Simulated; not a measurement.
Ideal-gas functions of `N[Si@H]1O[C@H]1Cl` at 600 K and 1 bar, from a frequency run at PBE0-D4/def2-TZVP.

Molar mass 109.59 g/mol, point group C1 (symmetry number 1), electronic degeneracy 1, moments of inertia 86.337, 226.655, 282.932 u Å². Harmonic wavenumbers (cm⁻¹, unscaled): 104, 158, 271, 316, 376, 387, 571, 683, 696, 768, 816, 900, 923, 1082, 1121, 1264, 1567, 2286, 3164, 3625, 3730.

Use S(trans) = R[1.5 ln M + 2.5 ln T − 1.1517]; rotational temperatures θ = 24.2544 K / I; S(rot) = R[ln(√π/σ · √(T³/θAθBθC)) + 1.5]; for each mode x = 1.438777 ν̃/T, S = R[x/(eˣ − 1) − ln(1 − e⁻ˣ)] and H = RT x/(eˣ − 1); 1 cm⁻¹ = 0.0119627 kJ/mol; R = 8.31446 J/(mol·K).

Q: By hand: the entropy, in J/(mol·K).

A: Translation 182.0. Rotation: θ = 0.2809, 0.107, 0.0857 K, giving 121.8. Vibration, mode by mode: 19.88, 16.43, 12.04, 10.82, 9.45, 9.23, 6.32, 5.08, 4.96, 4.32, 3.94, 3.36, 3.22, 2.39, 2.22, 1.69, 0.94, 0.23, 0.04, 0.01, 0.01, in all 116.6. Electronic 0.0. Sum 420.4 J/(mol·K).

Q: By hand: H − E and G − E in kJ/mol, counted from the electronic energy.

A: Zero-point energy ½ × 24808 × 0.0119627 = 148.4; thermal vibration 37.2; translation, rotation and pV give 4 RT = 20.0. H − E = 205.6 kJ/mol, and G − E = 205.6 − 600 × 420.4/1000 = -46.6 kJ/mol.

Vibration gives 28 % of the entropy, 19.9 J/(mol·K) of it from the mode under 150 cm⁻¹: soft modes count most, and the harmonic formula is weakest for them. The sum counts one conformer and one mirror image; others add a mixing term.

Wall-clock times of runs on this molecule (9 atoms): PBE0-D4/def2-TZVP relaxation, 50 s; PBE0-D4/def2-TZVP vibrational analysis, 2.1 min. They ran on 4 threads of Arm Neoverse V1. The hosts were shared, so the times are rough. The program was a development build.
